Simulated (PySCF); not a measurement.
B(F)2(NCO) (CBF₂NO), SMILES O=C=NB(F)F. Heavy atoms are numbered as in [B:1]([F:2])([F:3])[N:4]=[C:5]=[O:6].

Geometry: ωB97X-D3(BJ)/def2-SVP. Other conformers were not sampled.

All values below come from r2SCAN/def2-TZVP in PySCF.

Atomic charges (e), one atom of each kind:

| atom | Löwdin | meta-Löwdin | IAO |
|---|---|---|---|
| B1 | -0.94 | 0.70 | 0.81 |
| F2 | 0.35 | -0.29 | -0.32 |
| N4 | 0.29 | -0.33 | -0.41 |
| C5 | -0.27 | 0.52 | 0.56 |
| O6 | 0.22 | -0.31 | -0.32 |

**Question.** Give the Mayer and Wiberg (Löwdin basis) orders of the bonds. (Estimate from the structure and the level; the computed values follow.)

**Answer.** 
```csv
bond,Mayer,Wiberg
B1–F2,1.22,2.10
B1–F3,1.21,2.09
B1–N4,1.18,1.49
N4–C5,2.06,2.32
C5–O6,2.12,2.86
```
